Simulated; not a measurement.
A set of 12 reactions (hydrolysis), with CCSD(T)/CBS values in kJ/mol:

```csv
reaction,ΔE
`C[Si](F)([SiH3])S` + H₂O → `O[Si](F)([SiH3])S` + CH₄,-104.4
`BCCBC` + H₂O → `BCCBO` + CH₄,-137.6
`C#[C][Zr]([C]#C)([C]#C)[C]#C` + H₂O → `C#[C][Zr]([OH])([C]#C)[C]#C` + `C#C`,-117.6
`Cl[SiH](Cl)[GeH3]` + H₂O → `O[SiH](Cl)[GeH3]` + HCl,2.2
`C[O][Sn][NH2]` + H₂O → `[NH2][Sn][OH]` + CH₃OH,5.5
`[F][Zr]([SH])([SH])[SH]` + H₂O → `[OH][Zr]([SH])([SH])[SH]` + H–F,36.5
`[OH][SnH]([OH])[Br]` + H₂O → `[OH][SnH]([OH])[OH]` + HBr,82.3
`[F][Ga]([F])[SeH]` + H₂O → `[OH][Ga]([F])[F]` + H₂Se,57.7
`[SiH]S` + H₂O → `O[SiH]` + H₂S,-6.2
`FC1(F)N[SiH2]1` + H₂O → `OC1(F)N[SiH2]1` + H–F,-2.3
`CO[Si](C)(F)[GeH3]` + H₂O → `CO[Si](C)(O)F` + GeH₄,-109.8
`[GeH3][GeH2][GeH2][GeH2][GeH2][GeH3]` + H₂O → `[OH][GeH2][GeH3]` + `[GeH3][GeH2][GeH2][GeH3]`,41.3
```

Program: an electronic-structure code. Geometries: PBE0-D4/def2-TZVP. ΔE: electronic, gas phase. CCSD(T)/CBS is the MP2 limit (def2-TZVPP, def2-QZVPP) plus CCSD(T) − MP2 in def2-TZVPP, frozen cores. Small cases extrapolate CCSD(T) itself. DFT in def2-TZVPP. B3LYP here is the variant with VWN-RPA as its local correlation; programs differ in this. def2 core potentials past Kr. For Br, Ga, Ge, Se, Sn, Zr outer-core shells are correlated without core-valence functions, which leaves a few kJ/mol of doubt a bond. Scalar relativity is left out up to krypton. One conformer a species, not always the lowest.

**Question.** Give the mean, mean absolute and largest difference (level minus CCSD(T)/CBS, kJ/mol) for: PBE-D4, r2SCAN-D4, B3LYP-D4, ωB97X-V, ωB97M-V, B2PLYP, PBE, r2SCAN, PBE0, HF/def2-TZVPP, SCS-MP2/def2-TZVPP, HF/def2-QZVPP, MP2/def2-QZVPP, CCSD/CBS(def2). (Estimate.)

**Answer.** The program gave:
| level | mean | mean absolute | largest |
| --- | --- | --- | --- |
| PBE-D4 | 4.1 | 5.1 | 15.8 |
| r2SCAN-D4 | -1.2 | 4.8 | -11.5 |
| B3LYP-D4 | -2.0 | 4.1 | -8.9 |
| ωB97X-V | -4.9 | 7.0 | -15.1 |
| ωB97M-V | -3.7 | 5.3 | -9.4 |
| B2PLYP | -6.2 | 8.0 | -21.4 |
| PBE | 1.2 | 6.2 | -15.6 |
| r2SCAN | -2.0 | 5.7 | -16.2 |
| PBE0 | 0.6 | 4.6 | -12.9 |
| HF/def2-TZVPP | -12.9 | 16.1 | -45.0 |
| SCS-MP2/def2-TZVPP | -5.9 | 6.6 | -12.1 |
| HF/def2-QZVPP | -13.3 | 17.0 | -48.6 |
| MP2/def2-QZVPP | -0.4 | 2.0 | -4.0 |
| CCSD/CBS(def2) | -1.7 | 2.2 | -4.5 |

The largest T1 diagnostic in the set is 0.018, for `[F][Zr]([SH])([SH])[SH]` (customary mark 0.02).

CCSD(T)/CBS is a level of theory with its own doubt, and the functionals carry their triple-zeta basis error, so these figures describe this set and don't rank the functionals.

Wall-clock times of runs on species here (2 to 20 atoms): PBE-D4/def2-TZVPP single point (35 runs), 0.2 to 24 s each on 2 to 11 threads, plus one NVIDIA H100 GPU for 6 of the runs; B97M-V/def2-TZVPP single point (30 runs), 0.45 to 21 s each on 2 to 11 threads, plus one NVIDIA H100 GPU for 5 of the runs; wB97M-V/def2-TZVPP single point (35 runs), 0.55 to 20 s each on 2 to 11 threads, plus one NVIDIA H100 GPU for 6 of the runs; PBE0-D4/def2-TZVP vibrational analysis (29 runs), 0.8 s to 4.8 min each on 2 to 4 threads, plus one NVIDIA H100 GPU for 5 of the runs. They ran on various AMD EPYC, Arm Neoverse and Intel Xeon processors (where recorded). Some hosts and some GPUs were shared, and the program was a development build.
